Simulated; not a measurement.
Question: Coulomb parameter of the 6d shell of the bohrium ion Bh3+ in the model configuration [Rn] 5f14 6d3 7s1, as a second difference U = [E(n + 0.25) + E(n - 0.25) - 2 E(n)] / (0.25)^2 with all orbitals relaxed. "Bare": the charge of the atom changes with n. "Screened": the 7s shell takes up the change at fixed total charge, which measures U(6d,6d) + U(7s,7s) - 2 U(6d,7s). Calculated with a radial shooting solver on a logarithmic mesh with Libxc functionals: scalar-relativistic Kohn-Sham, SCAN, spin-unpolarised, spherical densities, finite nucleus; meta-GGA in the generalised Kohn-Sham scheme; Fermi nuclear charge, rms radius 5.97 fm (estimated from 0.836 A^(1/3) + 0.57 fm). Estimate both.

Answer: U(bare) = 11.184 eV, U(screened by 7s) = 0.218 eV, against the Slater integral F0(6d,6d) = 13.201 eV with frozen orbitals.

Time and hardware: 5 timed runs behind this took 0.13 s of wall time each, on one thread (processor not recorded).
